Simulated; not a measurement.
Am12+, configuration [Hg] 5f1 6p2 (the NIST ground configuration).

Method: scalar-relativistic Kohn-Sham, SCAN, spin-polarised, spherical densities, finite nucleus; open shells are filled with parallel spins first (spin-orbit coupling, left out, can overturn this in heavy ions); meta-GGA in the generalised Kohn-Sham scheme; Fermi nuclear charge, rms radius 5.9048 fm; computed with a radial shooting solver on a logarithmic mesh with Libxc functionals.

Energy parts (hartree):
| part | energy |
|---|---|
| total | -30333.5631 |
| kinetic | 36129.7167 |
| electron-nucleus | -76573.1825 |
| Hartree | 10603.8053 |
| exchange-correlation | -493.9025 |

Orbitals (lengths in bohr, moments of r in powers of bohr; <r^-3> diverges for s and p1/2; r(max) is where P^2 peaks):
orbital	occ.	eigenvalue (hartree)	r(max)	<r^-3>	<r^4>
1s up	1	-4620.830	0.007661	-	1.651e-07
1s down	1	-4620.824	0.007661	-	1.651e-07
2s up	1	-882.3082	0.04592	-	0.00002221
2s down	1	-882.3040	0.04592	-	0.00002221
2p up	3	-726.1797	0.03961	54540	0.00002090
2p down	3	-726.1738	0.03961	54540	0.00002090
3s up	1	-231.3825	0.1302	-	0.0007803
3s down	1	-231.3720	0.1302	-	0.0007803
3p up	3	-188.2048	0.1337	13410	0.0009548
3p down	3	-188.1930	0.1337	13410	0.0009547
3d up	5	-152.3783	0.1097	1442	0.0007426
3d down	5	-152.3667	0.1097	1442	0.0007426
4s up	1	-65.94389	0.2895	-	0.01544
4s down	1	-65.93341	0.2895	-	0.01545
4p up	3	-51.79447	0.3106	3594	0.02173
4p down	3	-51.78501	0.3106	3593	0.02172
4d up	5	-38.10552	0.3134	355.7	0.02706
4d down	5	-38.09279	0.3134	355.7	0.02705
4f up	7	-23.89937	0.2708	80.62	0.02935
4f down	7	-23.88119	0.2708	80.66	0.02931
5s up	1	-20.52748	0.5954	-	0.2591
5s down	1	-20.51081	0.5955	-	0.2604
5p up	3	-16.02510	0.6606	903.0	0.4135
5p down	3	-16.00998	0.6611	901.0	0.4128
5d up	5	-11.35416	0.7345	77.68	0.7351
5d down	5	-11.31285	0.7343	78.23	0.7235
6s up	1	-8.32991	1.185	-	3.719
6s down	1	-8.18441	1.184	-	3.668
6p up	2	-6.89088	1.346	243.6	6.027
5f up	1	-6.87557	0.8754	12.18	1.917

The highest occupied level is 5f up at -187.09 eV. Summed over all electrons, <r^2> = 24.37 bohr^2, which gives a Langevin (diamagnetic) susceptibility term of -19.3 x 10^-6 cm^3/mol. Spin moment in Bohr magnetons: 3. The spin density at the nucleus is -32.27 e/bohr^3 (1s -3.73, 2s 0.61, 3s 1.87, 4s 15.27, 5s 32.38, 6s -78.68). The electron density at the nucleus is 8.75e+06 e/bohr^3 (large components only).

Empty levels of this run are not shown, since the potential may be unsettled where no density lies.

Timing: the run behind this took 0.29 s of wall time on one thread (processor not recorded).
